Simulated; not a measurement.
Reaction (redistribution): `C[Se][Zr]([OH])([OH])[OH]` + `SB(Cl)Cl` → `[OH][Zr]([OH])([OH])[SH]` + `C[Se]B(Cl)Cl`

Calculated with an electronic-structure code (gas phase, PBE0-D4/def2-TZVP geometries, no zero-point term in ΔE). CBS: MP2 limit from def2 TZ/QZ plus the TZ coupled-cluster correction, frozen cores. Functionals use def2-TZVPP. def2 core potentials past Kr. For Se, Zr outer-core shells are correlated without core-valence functions, which leaves a few kJ/mol of doubt a bond. Scalar relativity is left out up to krypton. Each species was taken in one conformer, which may not be the lowest.

Problem. Is it downhill or uphill in electronic energy at CCSD(T)/CBS, and by how much? (Best estimate.)

Solution. The program gave: Downhill: ΔE = -1.2 kcal/mol.

Problem. What do these levels give: revPBE-D4, PBE0-D4, PBE, LC-ωPBE, RPA@PBE/def2-TZVPP, SCS-MP2/def2-TZVPP? (Best estimate.)

Solution. The program gave: revPBE-D4 -0.8, PBE0-D4 -0.7, PBE -0.8, LC-ωPBE -1.0, RPA@PBE/def2-TZVPP -0.6, SCS-MP2/def2-TZVPP -0.7 kcal/mol.

Problem. What do rigid-rotor, harmonic-oscillator terms from PBE0-D4/def2-TZVP frequencies (298.15 K, 1 bar) make of the CCSD(T)/CBS value? (Best estimate.)

Solution. The program gave: ΔZPE = -0.7 kcal/mol, ΔH = -1.7 kcal/mol, ΔS = -3 J/(mol·K), ΔG = -1.5 kcal/mol. Modes under 50 cm⁻¹ make the entropy rough.

Largest T1 diagnostic among the species: 0.017.

In def2-TZVPP, CCSD(T) changes the Hartree–Fock value by −0.8 kcal/mol (the triples alone add −0.1 kcal/mol) and MP2 changes it by −0.9 kcal/mol. At CCSD(T), def2-SVP lies +2.2 kcal/mol from the extrapolated value and def2-TZVPP +0.4 kcal/mol.

Wall-clock times of runs on species here (5 to 12 atoms): revPBE-D4/def2-TZVPP single point (4 runs), 1.1 to 5.5 s each on 2 to 4 threads, plus one NVIDIA H100 GPU for one of the runs; PBE0-D4/def2-TZVP vibrational analysis (4 runs), 34 s to 3.1 min each on 2 to 4 threads, plus one NVIDIA H100 GPU for one of the runs. They ran on various AMD EPYC and Arm Neoverse processors. The hosts and some GPUs were shared, so the times are rough. The program was a development build.
